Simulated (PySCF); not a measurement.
**A survey of $^{29}$Si NMR shifts**

PySCF 2.14 calculation with structure optimised with GFN2-xTB and NMR shieldings at PBE0/pcSseg-1/GIAO; no relativistic terms, one averaged value for each set of equivalent atoms, gas phase, one conformer.

Shieldings were converted by a linear fit to measured shifts: $^{29}$Si (scatter 8.9 ppm rms, 25.8 ppm with the 6 outliers that the fit left out vs TMS, solution or neat liquid). Occasional misses reach two or three times the rms, and more in compound classes unlike the fitted ones.

Task: Give the $^{29}$Si shifts of `N[SiH2][SiH2]NCC(F)(F)F`, `C#C[Si@]1(C)C[C@H](S[SiH3])C1`, `C[Si@@H](C#N)O[SiH3]`, `N[SiH2][SiH2]C[SiH3]`, `CS[C@](C)(F)[SiH3]`.

Result: 
```json
{"compound": "[NH2:1][SiH2:2][SiH2:3][NH:4][CH2:5][C:6]([F:7])([F:8])[F:9]", "environment": "Si3: silicon bonded to N, Si, 2 H", "δ (ppm)": "-48.4"}
{"compound": "[NH2:1][SiH2:2][SiH2:3][NH:4][CH2:5][C:6]([F:7])([F:8])[F:9]", "environment": "Si2: silicon bonded to N, Si, 2 H", "δ (ppm)": "-51.8"}
{"compound": "[CH:1]#[C:2][Si@:3]1([CH3:4])[CH2:5][C@H:6]([S:7][SiH3:8])[CH2:9]1", "environment": "Si3: silicon bonded to 4 C, in a 4-membered ring", "δ (ppm)": "-27.3"}
{"compound": "[CH:1]#[C:2][Si@:3]1([CH3:4])[CH2:5][C@H:6]([S:7][SiH3:8])[CH2:9]1", "environment": "Si8: silicon bonded to S, 3 H", "δ (ppm)": "-56.4"}
{"compound": "[CH3:1][Si@@H:2]([C:3]#[N:4])[O:5][SiH3:6]", "environment": "Si6: silicon bonded to O, 3 H", "δ (ppm)": "-40.6"}
{"compound": "[CH3:1][Si@@H:2]([C:3]#[N:4])[O:5][SiH3:6]", "environment": "Si2: silicon bonded to 2 C, O, H", "δ (ppm)": "-41.8"}
{"compound": "[NH2:1][SiH2:2][SiH2:3][CH2:4][SiH3:5]", "environment": "Si2: silicon bonded to N, Si, 2 H", "δ (ppm)": "-50.4"}
{"compound": "[NH2:1][SiH2:2][SiH2:3][CH2:4][SiH3:5]", "environment": "Si5: silicon bonded to C, 3 H", "δ (ppm)": "-66.3"}
{"compound": "[NH2:1][SiH2:2][SiH2:3][CH2:4][SiH3:5]", "environment": "Si3: silicon bonded to C, Si, 2 H", "δ (ppm)": "-69.7"}
{"compound": "CS[C@](C)(F)[SiH3]", "environment": "silicon bonded to C, 3 H", "δ (ppm)": "-55.6"}
```

Task: Match the shifts -20.0, -54.7, -67.1 ppm to `CN(C1CCC1)[SiH](P)P`, `O[Si](O)(O)O`, `CN([SiH3])/N=C\C1CC1`.

Result: -20.0: CN(C1CCC1)[SiH](P)P (silicon bonded to N, 2 P, H); -54.7: CN([SiH3])/N=C\C1CC1 (silicon bonded to N, 3 H); -67.1: O[Si](O)(O)O (silicon bonded to 4 O).

Timing: 8 timed runs behind this (PBE0/pcSseg-1 NMR shielding; inputs of 9 to 24 atoms) needed 6.8 s to 3.5 min of wall time each (median 51 s), on one thread of various Arm Neoverse and Intel Xeon processors (where recorded). Some hosts were shared with other jobs, which can slow a run.
